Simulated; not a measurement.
Two isomers of C3H6Se: A = `C=C(C)[SeH]`, B = `C1C[Se]C1`.

Calculated with an electronic-structure code (gas phase, PBE0-D4/def2-TZVP geometries, no zero-point term in ΔE). CCSD(T)/CBS adds triple-zeta CCSD(T) − MP2 to the extrapolated MP2 energy (def2 sets, frozen cores). Functionals use def2-TZVPP. For Se outer-core shells are correlated without core-valence functions, which leaves a few kJ/mol of doubt a bond. Scalar relativity is left out up to krypton. Each species was taken in one conformer, which may not be the lowest.

A:

Z-matrix (Å, degrees):
```
C
C 1 1.491
H 1 1.092 2 110.5
H 1 1.094 2 110.9 3 -120.0
H 1 1.093 2 111.0 3 120.9
Se 2 1.912 1 116.8 3 -178.2
C 2 1.328 1 124.3 3 -1.7
H 6 1.469 2 95.2 1 -29.4
H 7 1.083 2 122.5 1 178.7
H 7 1.085 2 120.1 1 -1.7
```

B:

Z-matrix (Å, degrees):
```
C
Se 1 2.520
C 1 1.531 2 51.6
C 1 1.531 2 51.6 3 152.5
H 1 1.094 2 147.4 3 76.3
H 1 1.092 2 104.5 3 -103.7
H 3 1.090 1 113.6 2 112.2
H 3 1.088 1 116.6 2 -118.2
H 4 1.088 1 116.6 2 118.2
H 4 1.090 1 113.6 2 -112.2
```

(1) Which isomer does CCSD(T)/CBS put lower? Give the gap. (Estimate.)

(2) Give E(B) − E(A) in kJ/mol with HF/def2-TZVPP, B2PLYP, ωB97M-V, MP2/def2-TZVPP, PBE-D4, r2SCAN-D4, CCSD/def2-TZVPP. (An estimate is asked.)

Largest T1 diagnostic: 0.010.

Results:

(1) Computed: B, by 6.5 kJ/mol.

(2) Computed: HF/def2-TZVPP 7.2, B2PLYP 0.4, ωB97M-V -7.6, MP2/def2-TZVPP -12.9, PBE-D4 -6.5, r2SCAN-D4 -0.6, CCSD/def2-TZVPP -7.1. The order is the other way round with HF/def2-TZVPP.

From PBE to PBE0 (25 % exact exchange), in def2-TZVPP and without D4, E(B) − E(A) moves by −7.9 kJ/mol. In def2-TZVPP, CCSD(T) changes the Hartree–Fock value by −14.0 kJ/mol (the triples alone add +0.3 kJ/mol) and MP2 changes it by −20.1 kJ/mol.

Wall times of runs on species here (10 atoms): PBE-D4/def2-TZVPP single point (2 runs), 2.3 to 2.5 s each; PBE0-D4/def2-TZVPP single point (2 runs), 2.7 to 2.8 s each; r2SCAN-D4/def2-TZVPP single point (2 runs), 4.3 to 4.9 s each; wB97M-V/def2-TZVPP single point (2 runs), 8 to 11 s each; PBE0-D4/def2-TZVP relaxation (2 runs), 23 to 51 s each; CCSD(T)/def2-TZVPP single point (2 runs), 95 s to 2.1 min each. They ran on 4 threads of Arm Neoverse V1 or Arm Neoverse V2. The hosts were shared, so the times are rough. The program was a development build.
